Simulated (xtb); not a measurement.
xtb input (GFN2-xTB):

```bash
xtb mol.xyz --gfn 2 --ohess tight --chrg 0 --uhf 1
```
mol.xyz:
```
4

Ir    -0.03512756     0.03910869     0.03785049
O      1.69450930     0.00533958     0.00633076
O     -0.83051063     1.49422337    -0.02622808
O     -0.86911652    -1.43838031     0.03890471
```

Output:

```
           -------------------------------------------------
          |                Calculation Setup                |
           -------------------------------------------------

           -------------------------------------------------
          |                 G F N 2 - x T B                 |
           -------------------------------------------------

        Reference                      10.1021/acs.jctc.8b01176
      * Hamiltonian:
        H0-scaling (s, p, d)           1.850000    2.230000    2.230000
        zeta-weighting                 0.500000
      * Dispersion:
        s8                             2.700000
        a1                             0.520000
        a2                             5.000000
        s9                             5.000000
      * Repulsion:
        kExp                           1.500000    1.000000
        rExp                           1.000000
      * Coulomb:
        alpha                          2.000000
        third order                    shell-resolved
        anisotropic                    true
        a3                             3.000000
        a5                             4.000000
        cn-shift                       1.200000
        cn-exp                         4.000000
        max-rad                        5.000000

          ...................................................
          :                      SETUP                      :
          :.................................................:
          :  # basis functions                  22          :
          :  # atomic orbitals                  21          :
          :  # shells                            9          :
          :  # electrons                        27          :
          :  max. iterations                   250          :
          :  Hamiltonian                  GFN2-xTB          :
          :  restarted?                      false          :
          :  GBSA solvation                  false          :
          :  PC potential                    false          :
          :  electronic temp.          300.0000000     K    :
          :  accuracy                    1.0000000          :
          :  -> integral cutoff          0.2500000E+02      :
          :  -> integral neglect         0.1000000E-07      :
          :  -> SCF convergence          0.1000000E-05 Eh   :
          :  -> wf. convergence          0.1000000E-03 e    :
          :  Broyden damping             0.4000000          :
          :  net charge                          0          :
          :  unpaired electrons                  1          :
          ...................................................

 iter      E             dE          RMSdq      gap      omega  full diag
   1    -15.2039612 -0.152040E+02  0.134E+01    0.24       0.0  T
   2    -14.7061111  0.497850E+00  0.224E+01    0.05       1.0  T
   3    -15.7299820 -0.102387E+01  0.693E+00    0.20       1.0  T
   4    -15.7838993 -0.539173E-01  0.553E+00    0.45       1.0  T
   5    -15.8421545 -0.582552E-01  0.267E+00    0.24       1.0  T
   6    -15.8430220 -0.867480E-03  0.181E+00    0.16       1.0  T
[...]
                xx          xy          yy          xz          yz          zz
 q only:       -0.483      -0.045      -2.949      -0.003       0.142       3.432
  q+dip:       -1.024      -0.074      -2.689      -0.023       0.143       3.713
   full:       -0.931      -0.078      -2.992      -0.023       0.154       3.923

           -------------------------------------------------
          |                Geometry Summary                 |
           -------------------------------------------------

      molecular mass/u    :      240.2142664
   center of mass at/Å    :       -0.1393195       0.0266099       0.0143950
  moments of inertia/u·Å² :        0.5318456E+02   0.7310864E+02   0.1262932E+03
rotational constants/cm⁻¹ :        0.3169648E+00   0.2305833E+00   0.1334801E+00

 * 3 selected distances

     #   Z          #   Z                                           value/Å
     1  77 Ir       2   8 O                                       1.6936373 (max)
     1  77 Ir       3   8 O                                       1.5903131 (min)
     1  77 Ir       4   8 O                                       1.5903480

 * 1 distinct bonds (by element types)

   Z      Z             #   av. dist./Å        max./Å        min./Å
   8 O   77 Ir          3     1.6247661     1.6936373     1.5903131

           -------------------------------------------------
          |               Frequency Printout                |
           -------------------------------------------------
 projected vibrational frequencies (cm⁻¹)
eigval :       -0.00    -0.00    -0.00    -0.00     0.00     0.00
eigval :      227.98   235.07   256.47   725.36   888.55   964.15
 reduced masses (amu)
   1: 36.99   2: 67.82   3: 53.41   4:118.83   5:134.26   6:109.71   7: 29.63   8: 38.06
   9: 49.81  10: 27.65  11: 17.50  12: 36.99
 IR intensities (km·mol⁻¹)
   1:  0.45   2:  0.79   3:  1.83   4:  0.37   5:  0.26   6:  0.65   7: 18.18   8: 23.58
   9: 29.45  10: 36.16  11: 14.23  12:131.68
 Raman intensities (Ä⁴*amu⁻¹)
   1:  0.00   2:  0.00   3:  0.00   4:  0.00   5:  0.00   6:  0.00   7:  0.00   8:  0.00
   9:  0.00  10:  0.00  11:  0.00  12:  0.00
 output can be read by thermo (or use thermo option).
 writing <g98.out> molden fake output.
 recommended (thermochemical) frequency scaling factor: 1.0
           -------------------------------------------------
          |             Thermodynamic Functions             |
           -------------------------------------------------

c2v symmetry found (for desy threshold:  0.10E+00) used in thermo

          ...................................................
          :                      SETUP                      :
          :.................................................:
          :  # frequencies                           6      :
          :  # imaginary freq.                       0      :
          :  linear?                             false      :
          :  only rotor calc.                    false      :
Note: The following floating-point exceptions are signalling: IEEE_DENORMAL
normal termination of xtb
          :  symmetry                              c2v      :
          :  rotational number                       2      :
          :  scaling factor                  1.0000000      :
          :  rotor cutoff                   50.0000000 cm⁻¹ :
          :  imag. cutoff                  -20.0000000 cm⁻¹ :
          :.................................................:

    mode    ω/cm⁻¹     T·S(HO)/kcal·mol⁻¹    T·S(FR)/kcal·mol⁻¹   T·S(vib)
   ------------------------------------------------------------------------
       1    227.98    -0.56493 ( 99.77%)    -0.60682 (  0.23%)    -0.56503
       2    235.07    -0.54856 ( 99.80%)    -0.59776 (  0.20%)    -0.54866
       3    256.47    -0.50258 ( 99.86%)    -0.57197 (  0.14%)    -0.50268
   ------------------------------------------------------------------------

   temp. (K)  partition function   enthalpy   heat capacity  entropy
                                   cal/mol     cal/K/mol   cal/K/mol   J/K/mol
 298.15  VIB   3.29                 1069.915      7.048      5.953
         ROT  0.268E+05              888.752      2.981     23.241
         INT  0.879E+05             1958.667     10.029     29.194
         TR   0.360E+28             1481.254      4.968     42.311
         TOT                        3439.9210    14.9975    71.5050   299.1768

       T/K    H(0)-H(T)+PV         H(T)/Eh          T*S/Eh         G(T)/Eh
   ------------------------------------------------------------------------
    298.15    0.548186E-02    0.129943E-01    0.339743E-01   -0.209800E-01
   ------------------------------------------------------------------------

         :::::::::::::::::::::::::::::::::::::::::::::::::::::
         ::                  THERMODYNAMIC                  ::
         :::::::::::::::::::::::::::::::::::::::::::::::::::::
         :: total free energy         -15.858894788031 Eh   ::
         ::.................................................::
         :: total energy              -15.837914763499 Eh   ::
         :: zero point energy           0.007512426700 Eh   ::
         :: G(RRHO) w/o ZPVE           -0.028492451231 Eh   ::
         :: G(RRHO) contrib.           -0.020980024531 Eh   ::
         :::::::::::::::::::::::::::::::::::::::::::::::::::::

optimized geometry written to: xtbopt.xyz

           -------------------------------------------------
          | TOTAL ENERGY              -15.837914763499 Eh   |
          | TOTAL ENTHALPY            -15.824920473772 Eh   |
          | TOTAL FREE ENERGY         -15.858894788031 Eh   |
          | GRADIENT NORM               0.000035333044 Eh/α |
          | HOMO-LUMO GAP               1.169398869155 eV   |
           -------------------------------------------------

------------------------------------------------------------------------
------------------------------------------------------------------------
 total:
 SCF:
 ANC optimizer:
 analytical hessian:
```
